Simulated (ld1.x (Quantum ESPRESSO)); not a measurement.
## PBE PAW dataset for thulium (Tm), scalar-relativistic all-electron reference.

```
Element                 : thulium (Tm)
Generator               : ld1.x (Quantum ESPRESSO) 7.5
Type                    : PAW
Functional              : PBE
Relativity              : scalar-relativistic
Frozen core             : [Kr] 4d10
Valence charge          : 23
Reference configuration : 4f12.5 5s2 5p6 5d0.5 6s2 6p0
Partial waves           : 5s (bound): rcut 1.60, rcutus 1.80 bohr; 6s (bound): rcut 1.60, rcutus 1.80 bohr; 5p (bound): rcut 1.95, rcutus 2.05 bohr; 6p (bound, empty): rcut 1.95, rcutus 2.05 bohr; 5d (bound): rcut 2.60, rcutus 2.90 bohr; 5d channel at -0.05 Ry: rcut 2.60, rcutus 2.90 bohr; 4f (bound): rcut 0.65, rcutus 0.70 bohr; 4f channel at 3.9 Ry: rcut 0.65, rcutus 0.70 bohr
Local potential         : all-electron potential smoothed inside 0.65 bohr (lloc = -1)
Core correction         : Bessel-smoothed model core, default radius (core density twice the valence density)
Augmentation charge     : BESSEL, radius 0.75 bohr
```

All-electron outer shells of the reference configuration (PBE, scalar-relativistic, ld1.x):

```json
{"shell": "4p", "level (eV)": "-330.02", "outermost node (bohr)": "0.26", "outermost maximum (bohr)": "0.49"}
{"shell": "4d", "level (eV)": "-175.22", "outermost node (bohr)": "0.24", "outermost maximum (bohr)": "0.50"}
{"shell": "5s", "level (eV)": "-55.59", "outermost node (bohr)": "0.59", "outermost maximum (bohr)": "1.08"}
{"shell": "5p", "level (eV)": "-28.73", "outermost node (bohr)": "0.63", "outermost maximum (bohr)": "1.24"}
{"shell": "4f", "level (eV)": "-6.28", "outermost node (bohr)": "–", "outermost maximum (bohr)": "0.49"}
{"shell": "6s", "level (eV)": "-4.24", "outermost node (bohr)": "1.48", "outermost maximum (bohr)": "3.25"}
{"shell": "5d", "level (eV)": "-1.41", "outermost node (bohr)": "0.71", "outermost maximum (bohr)": "1.97"}
{"shell": "6p", "level (eV)": "-1.27", "outermost node (bohr)": "1.81", "outermost maximum (bohr)": "4.50"}
```

(1) Does the potential have ghost states?

(2) Is the overlap operator S = 1 + Σ q|β⟩⟨β| positive definite (Bessel basis up to 400 Ry)?

## Answers

(1) Ghost state, extra bound levels that the all-electron valence spectrum of the same l lacks: d at -58.5 eV (s, p not tested). A true bound ghost makes a file unfit for plane-wave use.

(2) No: its lowest eigenvalue is -1.530, in the s channel, so the generalised eigenproblem breaks down once the basis is large enough.

Test run stopped at test 1 of 7 (negative rho).

Its overlap operator is not positive definite in a basis up to 400 Ry (lowest eigenvalue s -1.53, p -0.25), so the file is unfit for use: the generalised eigenproblem breaks down once the basis is large enough, and its test numbers describe a broken file.

The calculation behind this took 3.5 s of wall time on one thread (processor not recorded).
